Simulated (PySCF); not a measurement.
Unrelated species, one level of theory. Computed with TDDFT B3LYP/def2-SVPD, vertical, gas phase, core orbitals frozen in the response in PySCF 2.14.0, density-fitted response routines. Geometries: GFN2-xTB; one conformer of each isolated species. Triplets are in the Tamm–Dancoff approximation.

**Question.** Rank by computed lowest singlet excitation energy, lowest first.
A. `Fc1ccc(F)cc1`
B. `CC(=O)C(=O)[SiH2][SiH2]P`
C. `O([SiH3])CO[SiH2]C=O`
D. `O=C(CO[SiH3])[SiH2]O`
E. `N#C[SiH2]C[SiH2]Cl`
F. `C=C[SiH2]C(C)(Cl)Cl`
G. `C(=C1C=C/1C)/C#CC`
H. `O[Si@@H]1CC[Si@H](O)O1`

**Answer.** B (2.31 eV), C (3.21 eV), D (3.58 eV), G (3.77 eV), A (5.21 eV), F (5.90 eV), H (6.85 eV), E (7.08 eV).

| SMILES | S1 (eV) | α (au) | f (S1) | gap (eV) | first f ≥ 0.01 (nm) | S1 mainly |
| --- | --- | --- | --- | --- | --- | --- |
| CC(=O)C(=O)[SiH2][SiH2]P | 2.31 | 127.8 | 0.003 | 3.77 | 245 | H→L (98%) |
| O=C[SiH2]OCO[SiH3] | 3.21 | 86.1 | 0.001 | 4.96 | 217 | H→L (99%) |
| O=C(CO[SiH3])[SiH2]O | 3.58 | 87.1 | 0.001 | 5.12 | 249 | H→L (96%) |
| CC#C/C=C1C=C\1C | 3.77 | 102.8 | 0.010 | 4.53 | 227 | H→L (99%) |
| Fc1ccc(F)cc1 | 5.21 | 67.4 | 0.035 | 5.96 | 238 | H→L (80%) |
| C=C[SiH2]C(C)(Cl)Cl | 5.90 | 104.4 | 0.049 | 6.70 | 210 | H→L (83%) |
| O[Si@@H]1CC[Si@H](O)O1 | 6.85 | 77.8 | 0.002 | 7.68 | 167 | H→L (92%) |
| N#C[SiH2]C[SiH2]Cl | 7.08 | 90.8 | 0.004 | 7.94 | 174 | H-3→L (37%) |

H and L stand for HOMO and LUMO.

- `CC(=O)C(=O)[SiH2][SiH2]P`: Löwdin shares by element: HOMO oxygen 48%, carbon 14% or more, silicon 12% or more (atoms not listed hold the other 25%); LUMO oxygen 43%, carbon 43% or more.
- `O=C[SiH2]OCO[SiH3]`: Löwdin shares by element: HOMO oxygen 53% or more, carbon 21% or more, silicon 10% or more, hydrogen 10% or more; LUMO carbon 42% or more, oxygen 34% or more, silicon 12% or more, hydrogen 6% or more.
- `O=C(CO[SiH3])[SiH2]O`: Löwdin shares by element: HOMO oxygen 34% or more, carbon 22%, silicon 9% or more (atoms not listed hold the other 35%); LUMO carbon 46%, oxygen 32% or more, silicon 10% or more.
- `CC#C/C=C1C=C\1C`: Löwdin shares by element: HOMO carbon 74% or more (atoms not listed hold the other 26%); LUMO carbon 78% or more, hydrogen 8% or more.
- `Fc1ccc(F)cc1`: Löwdin shares by element: HOMO carbon 39% or more, fluorine 21% (atoms not listed hold the other 40%); LUMO carbon 75% or more (atoms not listed hold the other 25%).
- `C=C[SiH2]C(C)(Cl)Cl`: Löwdin shares by element: HOMO chlorine 46%, carbon 18% or more, silicon 10% (atoms not listed hold the other 27%); LUMO carbon 60% or more, silicon 9%, chlorine 5% or more (atoms not listed hold the other 26%).
- `O[Si@@H]1CC[Si@H](O)O1`: Löwdin shares by element: HOMO carbon 39%, silicon 13% or more, oxygen 11% or more (atoms not listed hold the other 36%); LUMO oxygen 32% or more, silicon 16% or more, hydrogen 11% or more (atoms not listed hold the other 41%).
- `N#C[SiH2]C[SiH2]Cl`: Löwdin shares by element: HOMO chlorine 39%, carbon 22% or more, silicon 15% or more, hydrogen 7% or more (atoms not listed hold the other 17%); LUMO carbon 30%, silicon 22% or more, nitrogen 21% (atoms not listed hold the other 27%).

Cost: 8 timed runs behind this (TDDFT B3LYP/def2-SVPD; inputs of 12 to 17 atoms) took 14 to 78 s of wall time each (median 68 s), on one thread of various AMD EPYC and Arm Neoverse processors (where recorded). Some hosts were shared, so the times are rough.
